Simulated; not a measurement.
Reactions of `[NH2][Sn][SH]`.

Computed with an electronic-structure code on PBE0-D4/def2-TZVP structures; ΔE is electronic, products minus reactants. CCSD(T)/CBS is the MP2 limit (def2-TZVPP, def2-QZVPP) plus CCSD(T) − MP2 in def2-TZVPP, frozen cores. This one scheme is used for every species. DFT in def2-TZVPP. Elements past krypton have def2 core potentials. For Br, Sn, V outer-core shells are correlated without core-valence functions, which leaves a few kJ/mol of doubt a bond. Scalar relativity is left out up to krypton. One conformer a species, not always the lowest.

| reaction | CCSD(T)/CBS(def2) (kcal/mol) |
| --- | --- |
| `[NH2][Sn][SH]` + `COC(C)OC` → `C[O][Sn][NH2]` + `COC(C)S` | 8.0 |
| `[NH2][Sn][SH]` + `O[SiH](Cl)Br` → `[OH][Sn][SH]` + `N[SiH](Cl)Br` | 5.3 |
| `[NH2][Sn][SH]` + H–F → `[F][Sn][SH]` + NH₃ | -14.1 |
| `[NH2][Sn][SH]` + `[CH3][V](=[O])([OH])[OH]` → `[CH3][Sn][SH]` + `[NH2][V](=[O])([OH])[OH]` | ? |

**Question.** Fill in the missing values. (An estimate is asked.)

**Answer.** Computed: `[NH2][Sn][SH]` + `[CH3][V](=[O])([OH])[OH]` → `[CH3][Sn][SH]` + `[NH2][V](=[O])([OH])[OH]`: -1.9 kcal/mol.

Largest T1 diagnostic: 0.033, for `[NH2][V](=[O])([OH])[OH]`, so its coupled-cluster energy is less sure.

Wall times of runs on species here: PBE0-D4/def2-TZVP vibrational analysis (13 runs), 1.2 s to 5.2 min each. They ran on 2 to 4 threads of various AMD EPYC, Arm Neoverse and Intel Xeon processors (where recorded), plus one NVIDIA H100 GPU for one of the runs. Some shared hosts and GPUs; development build.
